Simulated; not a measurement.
Computed with an electronic-structure code on PBE0-D4/def2-TZVP structures; ΔE is electronic, products minus reactants. CBS: MP2 limit from def2 TZ/QZ plus the TZ coupled-cluster correction, frozen cores. This one scheme is used for every species. DFT in def2-TZVPP. B3LYP here is the variant with VWN-RPA as its local correlation; programs differ in this. Each species was taken in one conformer, which may not be the lowest.

`NCF` + `OC[SiH2]F` → `OC[SiH](F)CF` + NH₃  (formal exchange of groups at a C–N bond)

`NCF`:

Z-matrix (Å, degrees):
```
C
F 1 1.406
N 1 1.402 2 113.7
H 1 1.092 2 106.1 3 121.3
H 1 1.092 2 106.1 3 -121.3
H 3 1.010 1 112.8 2 62.5
H 3 1.010 1 112.8 2 -62.5
```

`OC[SiH2]F`:

Z-matrix (Å, degrees):
```
C
Si 1 1.876
O 1 1.422 2 111.4
H 1 1.095 2 109.6 3 -117.9
H 1 1.100 2 111.0 3 125.2
F 2 1.608 1 106.2 3 -54.9
H 2 1.486 1 112.2 3 -172.8
H 2 1.482 1 111.8 3 61.8
H 3 0.961 1 108.4 2 58.0
```

`OC[SiH](F)CF`:

Z-matrix (Å, degrees):
```
C
Si 1 1.875
O 1 1.424 2 110.3
H 1 1.094 2 109.4 3 -117.1
H 1 1.099 2 112.0 3 125.3
C 2 1.885 1 110.7 3 63.2
F 2 1.610 1 106.4 3 -52.6
H 2 1.485 1 113.1 3 -171.7
H 3 0.961 1 108.3 2 62.2
F 6 1.396 2 107.6 1 67.9
H 6 1.095 2 111.4 1 -50.6
H 6 1.094 2 112.7 1 -172.6
```

NH₃:

```xyz
4

N    -0.011   -0.163   -0.230
H    -0.199   -0.690    0.615
H     0.899    0.266   -0.116
H    -0.690    0.587   -0.269
```

| level | ΔE (kcal/mol) |
| --- | --- |
| B3LYP | -1.9 |
| HF/def2-TZVPP | -0.3 |

Problem. What does CCSD(T)/CBS give? (Best estimate.)

Solution. The program gave: -4.0 kcal/mol. The listed levels differ from it by 2.1, 3.7 kcal/mol.

Largest T1 diagnostic among the species: 0.011.

Leaving LDA and LC-ωPBE aside and taking each functional with its dispersion term where it has one, the values, not all of them listed here, spread over 1.3 kcal/mol, from B97M-V to B2PLYP. LDA lies +1.1 kcal/mol from PBE without D4. At CCSD(T), def2-SVP lies +4.9 kcal/mol from the extrapolated value and def2-TZVPP +0.8 kcal/mol. In def2-TZVPP, CCSD(T) changes the Hartree–Fock value by −2.9 kcal/mol (the triples alone add −0.2 kcal/mol) and MP2 changes it by −3.0 kcal/mol.

CCSD(T)/CBS has its own doubt, a few kJ/mol and more with outer-core shells, so smaller differences from it don't rank the levels.

Wall-clock times of runs on species here (4 to 12 atoms): CCSD(T)/def2-SVP single point (4 runs), 0.51 to 16 s each; LC-wPBE/def2-TZVPP single point (4 runs), 0.75 to 4.4 s each; PBE0-D4/def2-TZVPP single point (4 runs), 0.46 to 4.2 s each; PBE0-D4/def2-TZVP relaxation (4 runs), 2.4 to 39 s each; CCSD(T)/def2-TZVPP single point (4 runs), 1.6 s to 4 min each; PBE0-D4/def2-TZVP vibrational analysis (4 runs), 7.5 s to 4.3 min each. They ran on 2 to 4 threads of various AMD EPYC, Arm Neoverse and Intel Xeon processors (where recorded). Some hosts were shared with other jobs. The program was a development build.
